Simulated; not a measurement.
All-electron atom: the dubnium ion Db15+ in [Rn] 6d2 7s2 (not the ground configuration).

All-electron calculation, scalar-relativistic Kohn-Sham, BLYP, spin-unpolarised, spherical densities, finite nucleus; Fermi nuclear charge, rms radius 5.96 fm (estimated from 0.836 A^(1/3) + 0.57 fm). Program: a radial shooting solver on a logarithmic mesh with Libxc functionals.

Energy parts (Ry):
total: -78712.5003
kinetic: 99144.7942
electron-nucleus: -202777.7784
Hartree: 26094.5637
exchange-correlation: -1174.0798

Orbitals (lengths in bohr, moments of r in powers of bohr; r(max) is where P^2 peaks; r(90%) holds 90 % of the orbital's charge):
orbital	occ.	eigenvalue (Ry)	<r^4>	r(max)	r(90%)	<r^2>
1s	2	-11908.41	9.316e-08	0.006214	0.0208	0.0001756
2s	2	-2373.389	0.00001185	0.03880	0.0730	0.002576
2p	6	-1866.512	0.00001276	0.03476	0.0743	0.002516
3s	2	-645.5580	0.0004177	0.1112	0.177	0.01660
3p	6	-508.8124	0.0005649	0.1176	0.192	0.01900
3d	10	-413.9611	0.0004472	0.09691	0.181	0.01606
4s	2	-197.6175	0.007890	0.2461	0.367	0.07444
4p	6	-153.0988	0.01192	0.2699	0.407	0.09084
4d	10	-116.9107	0.01444	0.2722	0.429	0.09771
4f	14	-81.70096	0.01361	0.2305	0.425	0.08969
5s	2	-67.83101	0.1130	0.4924	0.710	0.2866
5p	6	-52.76459	0.1843	0.5523	0.804	0.3646
5d	10	-39.33685	0.2875	0.6025	0.901	0.4498
6s	2	-28.17539	1.317	0.9297	1.31	0.9903
6p	6	-22.85255	2.230	1.059	1.49	1.287
6d	2	-17.83309	3.926	1.209	1.72	1.700
7s	2	-14.89000	11.21	1.644	2.23	2.922
7p	0	-12.69340	18.28	1.867	2.52	3.731
7d	0	-10.48577	31.44	2.152	2.88	4.888

The highest occupied level is 7s at -202.59 eV. The electron density at the nucleus is 2.139e+07 e/bohr^3 (large components only). Summed over all electrons, <r^2> = 29.46 bohr^2, which gives a Langevin (diamagnetic) susceptibility term of -23.3 x 10^-6 cm^3/mol.

Cost: the run behind this took 0.24 s of wall time on one thread (processor not recorded).
